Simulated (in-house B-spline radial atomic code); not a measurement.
RPA and G0W0 for At⁻, [Xe] 4f14 5d10 6s2 6p6, as one setting changes: the share of exact exchange in the PBE hybrid start. A dash marks a level of low quasi-particle weight. Computed with an all-electron radial atomic-structure program (B-spline basis): all electrons, scalar-relativistic (spin-free one-electron X2C), finite nucleus, each spin shell either full or empty, empty states to l = 9 with an (l + 1/2)⁻⁴ tail; G0W0 by contour deformation at full frequency.

The anion's configuration is assumed.

Without the two-electron picture change, the correlation of inner shells comes somewhat too large for so heavy an element.

Spin-orbit coupling, left out, splits p levels strongly here.

| share of exact exchange in the PBE hybrid start | mean-field level (eV) | G0W0 level (eV) | RPA correlation (Eh) |
| --- | --- | --- | --- |
| 0.5 | -1.957 | 6p -3.274 | -7.3794 |
| 0.6 | -2.357 | 6p -3.308 | -7.3308 |
| 0.7 | -2.762 | 6p -3.329 | -7.2834 |
| 0.8 | ? | ? | ? |
| 0.9 | ? | ? | ? |
| 1 | -4.006 | 6p -3.340 | -7.1481 |

(1) What belongs in the row for 0.8?

(2) What belongs in the row for 0.9?

(3) At what share of exact exchange does G0W0 leave the highest level unchanged?

Answers

(1) mean-field level (eV): -3.172; G0W0 level (eV): 6p -3.339; RPA correlation (Eh): -7.2372.

(2) mean-field level (eV): -3.587; G0W0 level (eV): 6p -3.342; RPA correlation (Eh): -7.1922.

(3) Near 0.84, where the shift changes sign (-0.167 eV at 0.8, +0.245 eV at 0.9).

Cost: 3 timed runs behind this needed 6.7 to 7 s of wall time each, on one thread (processor not recorded).
